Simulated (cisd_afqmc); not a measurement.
Input (AFQMC/CISD/cc-pV(T+d)Z; cisd_afqmc is a phaseless AFQMC code with CISD trial states that reads the integrals written by the unnamed code): A basis named .json is the Basis Set Exchange file of that set.

Unnamed-code input:
```python
import cisd_afqmc

open("ham.yaml", "w").write("""\
crystal:
  periodic: [false, false, false]
  atoms:
    - {symbol: O, position_ang: [0.85735417, -0.51777500, -0.46399167]}
    - {symbol: Al, position_ang: [-0.48194583, 0.29412500, 0.21080833]}
    - {symbol: H, position_ang: [1.54745417, -0.98607500, 0.00980833]}
    - {symbol: H, position_ang: [-1.45614583, 0.98232500, -0.82159167]}
    - {symbol: H, position_ang: [-0.68484583, 0.32232500, 1.78320833]}
basis:
  gaussian:
    orbitals: cc-pV_T+d_Z.json
magnetization: {spin_polarized: false}
correlation: {method: ccsd, electrons: outside_noble_gas, hamiltonian_folder: ham}
""")
rep = cisd_afqmc.dft("ham.yaml")
e_ccsd = rep["correlation"]["coupled_cluster"]["energy"]["hartree"]
out = cisd_afqmc.run("ham", e_ccsd, trial="CISD", walkers=1000, populations=1, threads=12, dt=0.005, steps=40, early=24, settle=10, least=100,
    cut=5e-5, rank_cut=2e-4, target=0.0004, seconds=1000, seed=4, memory=62639, gpu=True)
```

Output:

```
orbitals 105, occupied [6], factors 543 of 647, rank of the doubles 209 of 594
E(HF) = -318.613068
E(CCSD) on the cut factors = -318.962623, shift to the whole factors -0.000013
Energy of the trial state on the determinant = -318.962629
  tau behind 7.2 of longer steps, mean of the populations' last blocks
   2.0  -318.97335
   4.0  -318.97272
   6.0  -318.97348
   8.0  -318.97437
  10.0  -318.97340
  12.0  -318.97325
  14.0  -318.97305
  16.0  -318.97261
  18.0  -318.97568
  20.0  -318.97249
  22.0  -318.97421
blocks 100 (0 outliers left out), error by blocks joined: 1: 0.00018, 2: 0.00023, 4: 0.00027, 8: 0.00033
E(AFQMC/CISD) = -318.97353 +/- 0.00033
```

The error still grows at the longest joins of blocks, or few joins were possible, so the printed bar may be too narrow.
